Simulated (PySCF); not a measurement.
# From a computed spectrum to the compound

A species of 9 atoms with charge 0 has these harmonic modes (PBE, small Gaussian bases with core potentials, PySCF 2.14.0):

| cm⁻¹ | km/mol | symmetry |
| --- | --- | --- |
| 188 | 41.9 | a' |
| 235 | 0.1 | a'' |
| 331 | 19.9 | a' |
| 451 | 65.1 | a'' |
| 485 | 79.2 | a' |
| 640 | 55.7 | a'' |
| 653 | 105.9 | a' |
| 681 | 13.3 | a'' |
| 849 | 88.5 | a' |
| 882 | 0.1 | a'' |
| 906 | 31.0 | a'' |
| 942 | 18.6 | a' |
| 1108 | 139.7 | a' |
| 1111 | 0.0 | a'' |
| 1204 | 44.1 | a' |
| 1274 | 0.3 | a'' |
| 1336 | 13.6 | a' |
| 3075 | 19.5 | a'' |
| 3099 | 33.4 | a' |
| 3111 | 10.0 | a'' |
| 3129 | 15.5 | a' |

Task: Which species is it, and in which structure?

Result: Sm(C4H4) (singlet in the valence; each metal's 4f electrons, 6 of them, lie in its core potential, out of spins and levels):
```xyz
9

Sm    0.0156    0.0299   -0.6108
C     1.0060   -0.1032    1.6937
C    -0.0642    0.9662    1.7186
C    -1.0677   -0.0961    1.8418
C    -0.0527   -1.1104    1.8182
H     2.0388   -0.0816    2.0764
H    -0.0341    1.9898    2.1247
H    -2.1715   -0.1085    1.8555
H    -0.0643   -2.2142    1.8064
```
Ideal gas at 298.15 K and 1 bar: S = 340.1 J/(mol K), Cp = 90.6 J/(mol K), H − H(0 K) = 16.9 kJ/mol (rigid rotor, harmonic modes, spin degeneracy alone, that of the 4f electrons in the core included). An lcecp potential fixes the number of 4f electrons, so in runs with it no electron can move into or out of that shell.
 The answer isn't unique; the calculation gave this one.

Cost: the PySCF run behind this (9 atoms in its input) needed 2.6 min of wall time on 2 threads of Arm Neoverse V1. The host was shared with other jobs, which can slow a run.
